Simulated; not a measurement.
All-electron atom: Pa3+ in [Hg] 5f2 6p5.75 6f0.25 (fractional occupations, a model configuration).

Method: Dirac Kohn-Sham, PBE, spin-unpolarised, spherical densities, point nucleus; open shells fill j = l - 1/2 first; computed with a radial shooting solver on a logarithmic mesh with Libxc functionals.

Energy parts (eV):
part                       energy
total                  -742881.74
kinetic                 906363.63
electron-nucleus      -1912065.68
Hartree                 275568.10
exchange-correlation    -12747.78

Orbitals (lengths in bohr, moments of r in powers of bohr; <r^-3> diverges for s and p1/2; r(90%) holds 90 % of the orbital's charge):
| orbital | occ. | eigenvalue (eV) | <1/r> | <r^4> | r(90%) | <r^-3> |
|---|---|---|---|---|---|---|
| 1s1/2 | 2 | -112817.8 | 120.7 | 2.070e-07 | 0.0256 | - |
| 2s1/2 | 2 | -21000.24 | 30.41 | 0.00002827 | 0.0908 | - |
| 2p1/2 | 2 | -20238.02 | 30.30 | 0.00001625 | 0.0788 | - |
| 2p3/2 | 4 | -16610.40 | 22.50 | 0.00003017 | 0.0922 | 33950 |
| 3s1/2 | 2 | -5297.715 | 11.07 | 0.001007 | 0.221 | - |
| 3p1/2 | 2 | -4952.610 | 10.96 | 0.0008569 | 0.213 | - |
| 3p3/2 | 4 | -4119.181 | 8.902 | 0.001346 | 0.238 | 8381 |
| 3d3/2 | 4 | -3572.801 | 8.806 | 0.0008547 | 0.213 | 1489 |
| 3d5/2 | 6 | -3402.838 | 8.386 | 0.0009731 | 0.220 | 1153 |
| 4s1/2 | 2 | -1357.105 | 4.739 | 0.02059 | 0.466 | - |
| 4p1/2 | 2 | -1202.375 | 4.624 | 0.02107 | 0.470 | - |
| 4p3/2 | 4 | -986.3459 | 3.916 | 0.03182 | 0.521 | 2195 |
| 4d3/2 | 4 | -739.9301 | 3.735 | 0.03371 | 0.531 | 364.8 |
| 4d5/2 | 6 | -700.1058 | 3.588 | 0.03781 | 0.546 | 275.1 |
| 4f5/2 | 6 | -376.6044 | 3.315 | 0.04149 | 0.559 | 67.24 |
| 4f7/2 | 8 | -366.3394 | 3.260 | 0.04389 | 0.567 | 63.02 |
| 5s1/2 | 2 | -316.8943 | 2.090 | 0.3813 | 0.964 | - |
| 5p1/2 | 2 | -257.5279 | 1.977 | 0.4630 | 1.01 | - |
| 5p3/2 | 4 | -207.2980 | 1.716 | 0.7064 | 1.13 | 508.4 |
| 5d3/2 | 4 | -120.7043 | 1.491 | 1.237 | 1.30 | 69.01 |
| 5d5/2 | 6 | -113.3037 | 1.436 | 1.405 | 1.34 | 51.32 |
| 6s1/2 | 2 | -68.9894 | 0.8841 | 9.001 | 2.13 | - |
| 6p1/2 | 2 | -51.8359 | 0.7862 | 14.15 | 2.39 | - |
| 6p3/2 | 3.75 | -43.3063 | 0.6855 | 22.55 | 2.68 | 84.39 |
| 5f5/2 | 2 | -25.8881 | 0.9035 | 13.38 | 2.34 | 5.286 |
| 5f7/2 | 0 | -25.1272 | 0.8826 | 14.73 | 2.40 | 4.838 |
| 6d3/2 | 0 | -23.3413 | 0.4994 | 80.86 | 3.72 | 7.492 |
| 6d5/2 | 0 | -22.5437 | 0.4826 | 91.44 | 3.83 | 5.555 |
| 7s1/2 | 0 | -22.2219 | 0.3827 | 212.9 | 4.70 | - |
| 7p1/2 | 0 | -17.8132 | 0.3324 | 369.9 | 5.40 | - |
| 7p3/2 | 0 | -16.1509 | 0.3019 | 527.3 | 5.89 | 17.18 |
| 6f5/2 | 0.25 | -9.7897 | 0.2490 | 1272 | 7.43 | 0.4417 |
| 6f7/2 | 0 | -9.7246 | 0.2477 | 1315 | 7.49 | 0.4261 |

The highest occupied level is 6f5/2 at -9.790 eV. The configuration is held as typed, so some empty levels lie below it. Summed over all electrons, <r^2> = 58.22 bohr^2, which gives a Langevin (diamagnetic) susceptibility term of -46.1 x 10^-6 cm^3/mol. The density falls to 0.001 e/bohr^3 at r = 3.73 bohr.

Cost: the calculation behind this took 0.23 s of wall time on one thread (processor not recorded).
